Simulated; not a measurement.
Consider the substitution at a C–Se bond: `C[Se][Al]([F])[F]` + `C#C[SeH]` → `C#C[Se]C` + `[F][Al]([F])[SeH]`.

Calculated with an electronic-structure code (gas phase, PBE0-D4/def2-TZVP geometries, no zero-point term in ΔE). CCSD(T)/CBS adds triple-zeta CCSD(T) − MP2 to the extrapolated MP2 energy (def2 sets, frozen cores). Functionals use def2-TZVPP. B3LYP here is the variant with VWN-RPA as its local correlation; programs differ in this. HSE06 is defined as in plane-wave codes. For Se outer-core shells are correlated without core-valence functions, which leaves a few kJ/mol of doubt a bond. Scalar relativity is left out up to krypton. Each species was taken in one conformer, which may not be the lowest.

| level | ΔE (kJ/mol) | difference from CCSD(T)/CBS |
| --- | --- | --- |
| LDA (SPW92) | -17.8 | 1.0 |
| PBE-D4 | -17.4 | 1.4 |
| revPBE-D4 | -17.8 | 1.0 |
| BLYP-D4 | -16.8 | 2.0 |
| r2SCAN-D4 | -19.1 | -0.3 |
| B97M-V | -18.6 | 0.2 |
| r2SCANh-D4 | -19.0 | -0.2 |
| r2SCAN0-D4 | -18.9 | -0.1 |
| HSE06-D4 | -17.7 | 1.1 |
| BHLYP-D4 | -17.0 | 1.8 |
| CAM-B3LYP-D4 | -17.4 | 1.4 |
| ωB97X-V | -17.5 | 1.3 |
| ωB97M-V | -17.7 | 1.1 |
| B2PLYP | -18.7 | 0.1 |
| PBE-QIDH | -19.2 | -0.4 |
| PBE | -17.8 | 1.0 |
| revPBE | -18.3 | 0.5 |
| BLYP | -17.7 | 1.1 |
| r2SCAN | -19.2 | -0.4 |
| PBE0 | -18.0 | 0.8 |
| B3LYP | -17.8 | 1.0 |
| r2SCANh | -19.1 | -0.3 |
| HSE06 | -18.1 | 0.7 |
| BHLYP | -17.9 | 0.9 |
| CAM-B3LYP | -17.9 | 0.9 |
| LC-ωPBE | -17.9 | 0.9 |
| RPA@PBE/def2-TZVPP | -17.5 | 1.3 |
| HF/def2-SVP | -16.0 | 2.8 |
| MP2/def2-SVP | -17.5 | 1.3 |
| CCSD/def2-SVP | -15.5 | 3.3 |
| CCSD(T)/def2-SVP | -15.7 | 3.1 |
| HF/def2-TZVPP | -18.5 | 0.3 |
| MP2/def2-TZVPP | -20.8 | -2.0 |
| CCSD/def2-TZVPP | -18.6 | 0.2 |
| CCSD(T)/def2-TZVPP | -18.8 | 0.0 |
| HF/def2-QZVPP | -18.8 | 0.0 |
| MP2/def2-QZVPP | -20.9 | -2.1 |
| SCS-MP2/def2-QZVPP | -19.5 | -0.7 |
| HF/CBS(def2) | -18.8 | 0.0 |
| CCSD/CBS(def2) | -18.6 | 0.2 |
| CCSD(T)/CBS | -18.8 | 0 |

Largest T1 diagnostic among the species: 0.011.

Leaving LDA and LC-ωPBE aside and taking each functional with its dispersion term where it has one, the values spread over 2.4 kJ/mol, from PBE-QIDH to BLYP-D4. At CCSD(T), def2-SVP lies +3.1 kJ/mol from the extrapolated value and def2-TZVPP −0.0 kJ/mol.

CCSD(T)/CBS has its own doubt, a few kJ/mol and more with outer-core shells, so smaller differences from it don't rank the levels.

Wall times of runs on species here (5 to 8 atoms): revPBE-D4/def2-TZVPP single point (4 runs), 1.1 to 2.9 s each; PBE0-D4/def2-TZVPP single point (4 runs), 1.5 to 4.2 s each; B3LYP-D4/def2-TZVPP single point (4 runs), 2 to 6.5 s each; CCSD(T)/def2-SVP single point (4 runs), 1.8 to 6.5 s each; wB97M-V/def2-TZVPP single point (4 runs), 5.5 to 19 s each; PBE0-D4/def2-TZVP vibrational analysis (4 runs), 39 s to 2.3 min each. They ran on 2 to 4 threads of AMD EPYC 7B13 or Arm Neoverse V1 (where recorded). Some hosts were shared, and the program was a development build.
